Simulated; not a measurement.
Born–Oppenheimer molecular dynamics of AlCl2FH5NO (11 atoms, charge 0, multiplicity 1). It starts from a rough guess of a transition structure, not a stationary point.

These are results of UKS BLYP-D4/STO-3G, not measurements.

```
ensemble                      : NVE (velocity Verlet)
time step                     : 0.5 fs
steps asked                   : 150
starting velocities drawn for : 600 K
seed                          : 967544
```

Frames 2.5 fs apart, positions in Å, forces in eV/Å.

Velocities at 10 fs (Å/ps):

```
Al -7.01 22.41 -0.36
F 17.29 -15.89 -2.67
Cl 0.69 -1.49 -4.03
Cl 1.27 1.20 2.40
H -5.74 -1.75 -23.49
N -8.96 -11.48 4.95
H -10.53 -12.57 17.61
O 0.44 -5.92 -1.63
H -45.26 -23.06 26.14
H -37.30 12.89 44.03
H 9.36 -12.21 10.27
```

```xyz
11
Properties=species:S:1:pos:R:3:forces:R:3 time_fs=10 energy_less_start_eV=-1.309 T=1725
Al -0.437 -1.454 0.252 0.05 4.63 -0.78
F -1.549 -0.054 0.643 1.42 -1.23 -0.38
Cl -1.296 -2.765 -1.123 0.00 -0.25 -0.05
Cl 0.535 -1.871 2.031 0.34 -0.50 0.58
H 0.489 1.114 -0.406 -0.42 -0.67 0.00
N 0.826 -0.128 -0.786 -3.06 0.26 3.60
H -0.907 1.081 0.513 -0.81 -0.12 -0.41
O -0.260 1.995 0.239 -1.63 -2.52 -4.37
H 1.830 -0.199 -0.692 2.54 -0.42 0.98
H 0.726 -0.437 -1.737 -0.82 0.05 -3.12
H 0.104 2.111 1.118 2.40 0.76 3.96
11
Properties=species:S:1:pos:R:3:forces:R:3 time_fs=12.5 energy_less_start_eV=-1.973 T=2288
Al -0.454 -1.394 0.250 1.13 1.80 -0.93
F -1.504 -0.095 0.636 -0.40 0.19 0.20
Cl -1.294 -2.769 -1.133 0.23 0.26 0.40
Cl 0.539 -1.869 2.038 0.08 -0.34 0.09
H 0.463 1.087 -0.457 -0.19 -0.75 0.71
N 0.796 -0.155 -0.764 -2.44 0.34 2.31
H -0.947 1.054 0.540 0.20 0.68 -0.65
O -0.261 1.976 0.230 0.04 -1.77 1.31
H 1.808 -0.271 -0.601 1.26 -0.36 0.06
H 0.611 -0.412 -1.742 0.19 0.13 -1.78
H 0.179 2.095 1.212 -0.10 -0.18 -1.73
11
Properties=species:S:1:pos:R:3:forces:R:3 time_fs=15 energy_less_start_eV=-1.564 T=1944
Al -0.468 -1.330 0.246 2.69 -2.47 -1.22
F -1.461 -0.135 0.629 -2.90 2.88 1.06
Cl -1.292 -2.772 -1.143 0.42 0.71 0.77
Cl 0.542 -1.867 2.044 -0.13 -0.16 -0.37
H 0.426 1.019 -0.468 0.19 -0.32 0.91
N 0.756 -0.181 -0.734 0.57 -0.62 -1.79
H -0.979 1.065 0.532 0.60 0.83 -0.36
O -0.262 1.950 0.224 0.65 -1.24 2.58
H 1.854 -0.362 -0.508 -2.42 0.35 -1.17
H 0.509 -0.380 -1.845 1.54 0.57 2.66
H 0.259 2.073 1.231 -1.22 -0.52 -3.08
11
Properties=species:S:1:pos:R:3:forces:R:3 time_fs=17.5 energy_less_start_eV=-1.350 T=1754
Al -0.477 -1.272 0.239 4.47 -7.44 -1.64
F -1.427 -0.166 0.627 -5.84 6.44 2.23
Cl -1.289 -2.775 -1.151 0.57 1.04 1.02
Cl 0.546 -1.865 2.050 -0.25 0.01 -0.74
H 0.399 0.932 -0.427 0.33 0.34 0.59
N 0.717 -0.209 -0.709 1.12 -0.03 -2.30
H -0.980 1.120 0.503 0.03 -0.01 0.33
O -0.262 1.919 0.226 -0.38 -0.91 -1.27
H 1.777 -0.434 -0.477 -1.62 0.53 -1.05
H 0.491 -0.318 -1.811 1.33 0.10 2.22
H 0.276 2.023 1.089 0.25 -0.07 0.62
11
Properties=species:S:1:pos:R:3:forces:R:3 time_fs=20 energy_less_start_eV=-0.457 T=993
Al -0.475 -1.230 0.229 5.09 -10.99 -1.69
F -1.412 -0.177 0.631 -7.86 8.60 3.17
Cl -1.285 -2.775 -1.157 0.66 1.25 1.16
Cl 0.549 -1.863 2.055 -0.33 0.16 -1.02
H 0.391 0.865 -0.353 0.14 0.76 0.00
N 0.683 -0.237 -0.693 -0.78 1.80 1.29
H -0.982 1.171 0.495 -0.99 -1.28 1.04
O -0.263 1.885 0.223 -0.77 0.02 -4.26
H 1.626 -0.481 -0.502 3.26 -0.44 0.38
H 0.546 -0.250 -1.673 -0.19 -0.25 -3.57
H 0.317 1.969 0.989 1.77 0.38 3.49
11
Properties=species:S:1:pos:R:3:forces:R:3 time_fs=22.5 energy_less_start_eV=-0.581 T=1093
Al -0.463 -1.211 0.215 2.88 -11.33 -0.52
F -1.421 -0.161 0.645 -7.25 7.30 3.07
Cl -1.280 -2.773 -1.161 0.64 1.30 1.23
Cl 0.551 -1.861 2.058 -0.41 0.25 -1.17
H 0.391 0.842 -0.278 -0.11 0.84 -0.50
N 0.647 -0.257 -0.675 3.18 1.90 -1.79
H -1.032 1.156 0.544 -0.06 -0.84 0.62
O -0.266 1.851 0.207 2.45 0.60 1.15
H 1.628 -0.546 -0.514 1.15 0.09 0.35
H 0.598 -0.192 -1.701 -0.41 -0.12 -1.28
H 0.428 1.933 1.051 -2.07 0.01 -1.16
11
Properties=species:S:1:pos:R:3:forces:R:3 time_fs=25 energy_less_start_eV=-0.589 T=1107
Al -0.445 -1.218 0.200 -0.64 -9.16 1.29
F -1.452 -0.123 0.668 -4.80 3.76 2.15
Cl -1.274 -2.769 -1.163 0.53 1.22 1.22
Cl 0.553 -1.859 2.059 -0.49 0.30 -1.23
H 0.385 0.867 -0.233 -0.23 0.45 -0.87
N 0.625 -0.270 -0.663 7.72 2.20 -6.10
H -1.084 1.093 0.626 1.23 0.18 -0.66
O -0.260 1.819 0.195 1.62 0.33 3.09
H 1.698 -0.605 -0.506 -2.28 1.06 -0.21
H 0.625 -0.146 -1.806 -0.43 -0.58 3.02
H 0.437 1.901 1.067 -2.22 0.26 -1.72
11
Properties=species:S:1:pos:R:3:forces:R:3 time_fs=27.5 energy_less_start_eV=-1.372 T=1773
Al -0.428 -1.245 0.188 -2.66 -5.64 2.16
F -1.498 -0.072 0.699 -2.36 0.29 1.12
Cl -1.267 -2.764 -1.164 0.38 1.00 1.09
Cl 0.553 -1.856 2.058 -0.52 0.28 -1.20
H 0.366 0.916 -0.238 0.05 -0.35 -0.94
N 0.634 -0.273 -0.676 5.81 2.31 -4.13
H -1.070 1.037 0.671 1.06 0.55 -1.32
O -0.249 1.788 0.192 -1.53 0.46 0.22
H 1.655 -0.606 -0.507 -0.84 0.72 -0.13
H 0.627 -0.132 -1.757 -0.39 -0.55 1.30
H 0.329 1.886 0.999 0.99 0.94 1.82
11
Properties=species:S:1:pos:R:3:forces:R:3 time_fs=30 energy_less_start_eV=-1.478 T=1870
Al -0.416 -1.285 0.181 -3.12 -1.99 2.23
F -1.552 -0.021 0.732 -0.37 -1.97 0.18
Cl -1.260 -2.756 -1.162 0.23 0.65 0.82
Cl 0.553 -1.852 2.054 -0.45 0.19 -1.11
H 0.354 0.946 -0.296 0.80 -0.84 -0.28
N 0.666 -0.266 -0.705 -0.26 1.96 2.25
H -0.998 1.010 0.643 -0.22 0.09 -0.87
O -0.243 1.760 0.191 -1.41 1.66 -0.36
H 1.583 -0.571 -0.512 3.79 -0.57 0.51
H 0.605 -0.146 -1.662 -0.42 0.04 -4.98
H 0.268 1.925 1.025 1.45 0.78 1.61
11
Properties=species:S:1:pos:R:3:forces:R:3 time_fs=32.5 energy_less_start_eV=-1.705 T=2060
Al -0.411 -1.329 0.178 -3.00 0.66 2.30
F -1.608 0.025 0.767 0.99 -3.34 -0.64
Cl -1.252 -2.747 -1.159 0.04 0.20 0.41
Cl 0.552 -1.849 2.049 -0.34 0.07 -0.94
H 0.386 0.931 -0.369 0.88 -0.33 0.62
N 0.701 -0.251 -0.729 0.91 0.60 -1.39
H -0.940 0.987 0.568 -1.46 -0.53 0.41
O -0.242 1.738 0.190 1.97 3.66 2.10
H 1.685 -0.554 -0.499 0.40 0.44 -0.66
H 0.564 -0.169 -1.784 0.56 -0.70 0.33
H 0.280 2.001 1.127 -0.93 -0.73 -2.53
11
Properties=species:S:1:pos:R:3:forces:R:3 time_fs=35 energy_less_start_eV=-1.225 T=1653
Al -0.413 -1.372 0.181 -2.18 2.66 2.16
F -1.660 0.060 0.799 1.37 -4.30 -1.03
Cl -1.244 -2.738 -1.155 -0.21 -0.26 -0.03
Cl 0.551 -1.845 2.043 -0.26 -0.05 -0.74
H 0.464 0.900 -0.407 -0.13 0.84 1.12
N 0.739 -0.234 -0.758 2.27 -1.42 -3.01
H -0.958 0.942 0.511 -0.68 0.60 0.69
O -0.234 1.728 0.195 1.79 2.42 0.44
H 1.821 -0.516 -0.520 -2.44 0.82 -1.26
H 0.553 -0.226 -1.910 1.15 -0.46 3.25
H 0.249 2.041 1.103 -0.66 -0.85 -1.58
11
Properties=species:S:1:pos:R:3:forces:R:3 time_fs=37.5 energy_less_start_eV=-1.175 T=1607
Al -0.420 -1.409 0.188 -1.03 4.36 1.81
F -1.708 0.081 0.829 1.58 -4.40 -1.20
Cl -1.236 -2.730 -1.152 -0.49 -0.71 -0.48
Cl 0.549 -1.841 2.035 -0.19 -0.15 -0.47
H 0.535 0.913 -0.384 -1.11 0.79 0.69
N 0.785 -0.222 -0.798 0.38 -1.71 -0.25
H -1.016 0.931 0.493 0.36 1.37 0.42
O -0.220 1.727 0.200 -0.93 -0.62 -4.29
H 1.831 -0.435 -0.610 -0.85 -0.02 -0.55
H 0.606 -0.309 -1.865 0.59 0.13 0.94
H 0.192 2.042 1.010 1.68 0.96 3.37
```

Of the whole run (75 fs, mean temperature of the second half 1222 K): The conserved energy stayed within 0.82 meV per atom of its start (net change -0.023 meV per atom), so the integration is sound. The kinetic energy rose, since the run started high on the potential surface and went downhill. It ends in pieces (AlCl2FH3N + H2O), so much of that is their flight and rotation, not heat. A run of 0.075 ps of so small a system gives no equilibrium averages. The orbitals were unrestricted but ended closed-shell. Limits of this set-up: minimal basis.

Run time: 14 min on 1 thread of Intel(R) Xeon(R) Platinum 8259CL CPU @ 2.50GHz (Skylake/Cascade Lake), with other jobs on the host, peak memory 0.15 GiB.
